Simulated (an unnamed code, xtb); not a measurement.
## Ranking isomers of CH2B2ClF2

10 gas-phase structures of CH2B2ClF2, found in a search over its isomers (lower ones may exist). Each was relaxed with GFN2-xTB; where two conformers were screened, the lower at r2SCAN-D4/def2-SVP is listed:

A. `[CH2]B(Cl)B(F)F`, a doublet
B. `B[C](Cl)B(F)F`, a doublet
C. a doublet given by its coordinates
D. `FB(F)C[B]Cl`, a doublet
E. `FB(F)[CH]BCl`, a doublet
F. `[CH2]B(F)B(F)Cl`, a doublet
G. `FB[C](Cl)BF`, a doublet
H. `F[BH-](F)[CH+][B]Cl`, a doublet
I. `F[B]CB(F)Cl`, a doublet
J. `FB[CH]B(F)Cl`, a doublet

C (Å):

```xyz
8

C    -0.4400   -1.9949    3.1626
B    -0.6537   -0.4009    3.4374
B     0.0982   -1.2239    1.9708
Cl    0.1484   -1.2466    0.3140
F     0.0941    0.2205    4.3692
F    -1.7937    0.2563    3.1397
H     0.2460   -2.3699    3.9092
H    -1.2758   -2.6730    3.0298
```

Close contacts (Å): C1–B2 1.63, C1–B3 1.52, B2–B3 1.84, B2–F5 1.35, B2–F6 1.35, B3–Cl4 1.66, C1–H7 1.08, C1–H8 1.08.

**Question.** Estimate their order in r2SCAN-D4/def2-SVP energy at these geometries, lowest first.

**Answer.** Calculated order at r2SCAN-D4/def2-SVP: E (0.0), J (2.7), D (6.7), I (9.0), A (10.2), F (15.9), C (16.5), B (34.3), G (35.0), H (50.5) kcal/mol. Less than 1 kcal/mol parts F and C; B and G, so the order within those pairs means little.

Energies above the lowest of each column, in kcal/mol; the last columns are at PBE0-D3(BJ)/def2-SVP geometries and were run for some of them only (a dash: not run or not comparable):

```json
{"structure": "E", "GFN2-xTB": "0.0", "HF/STO-3G": "1.2", "r2SCAN-D4/def2-SVP": "0.0", "PBE0-D3(BJ)/def2-SVP": "0.0", "CCSD(T)/def2-SVP + ΔMP2/def2-TZVPP": "0.0"}
{"structure": "J", "GFN2-xTB": "3.6", "HF/STO-3G": "0.0", "r2SCAN-D4/def2-SVP": "2.7", "PBE0-D3(BJ)/def2-SVP": "3.3", "CCSD(T)/def2-SVP + ΔMP2/def2-TZVPP": "4.0"}
{"structure": "D", "GFN2-xTB": "13.1", "HF/STO-3G": "20.6", "r2SCAN-D4/def2-SVP": "6.7", "PBE0-D3(BJ)/def2-SVP": "6.2", "CCSD(T)/def2-SVP + ΔMP2/def2-TZVPP": "–"}
{"structure": "I", "GFN2-xTB": "19.6", "HF/STO-3G": "17.1", "r2SCAN-D4/def2-SVP": "9.0", "PBE0-D3(BJ)/def2-SVP": "–", "CCSD(T)/def2-SVP + ΔMP2/def2-TZVPP": "–"}
{"structure": "A", "GFN2-xTB": "16.3", "HF/STO-3G": "15.8", "r2SCAN-D4/def2-SVP": "10.2", "PBE0-D3(BJ)/def2-SVP": "–", "CCSD(T)/def2-SVP + ΔMP2/def2-TZVPP": "–"}
{"structure": "F", "GFN2-xTB": "22.7", "HF/STO-3G": "17.6", "r2SCAN-D4/def2-SVP": "15.9", "PBE0-D3(BJ)/def2-SVP": "–", "CCSD(T)/def2-SVP + ΔMP2/def2-TZVPP": "–"}
{"structure": "C", "GFN2-xTB": "17.7", "HF/STO-3G": "54.3", "r2SCAN-D4/def2-SVP": "16.5", "PBE0-D3(BJ)/def2-SVP": "–", "CCSD(T)/def2-SVP + ΔMP2/def2-TZVPP": "–"}
{"structure": "B", "GFN2-xTB": "16.7", "HF/STO-3G": "35.3", "r2SCAN-D4/def2-SVP": "34.3", "PBE0-D3(BJ)/def2-SVP": "–", "CCSD(T)/def2-SVP + ΔMP2/def2-TZVPP": "–"}
{"structure": "G", "GFN2-xTB": "14.7", "HF/STO-3G": "33.5", "r2SCAN-D4/def2-SVP": "35.0", "PBE0-D3(BJ)/def2-SVP": "–", "CCSD(T)/def2-SVP + ΔMP2/def2-TZVPP": "–"}
{"structure": "H", "GFN2-xTB": "25.8", "HF/STO-3G": "115.8", "r2SCAN-D4/def2-SVP": "50.5", "PBE0-D3(BJ)/def2-SVP": "–", "CCSD(T)/def2-SVP + ΔMP2/def2-TZVPP": "–"}
```

CCSD(T)/def2-SVP + ΔMP2/def2-TZVPP puts E lowest of those it was run on; HF/STO-3G picks J. Flexible structures stand in one conformer each, not always the lowest. Frequencies (PBE0-D3(BJ)/def2-SVP) were run for E, J alone. Open shells are spin-unrestricted. ΔMP2 is the change of the MP2 energy from the smaller to the larger basis.

Over these structures GFN2-xTB departs from r2SCAN-D4/def2-SVP by 10.7 kcal/mol on average once a common shift is removed. The r2SCAN-D4/def2-SVP energy: about 2 s on a shared host (unnamed code).

Hardware for the timed runs behind this: 2 threads of Intel Xeon Platinum 8488C (Sapphire Rapids). The machines were shared with other jobs. The unnamed code was a development build.
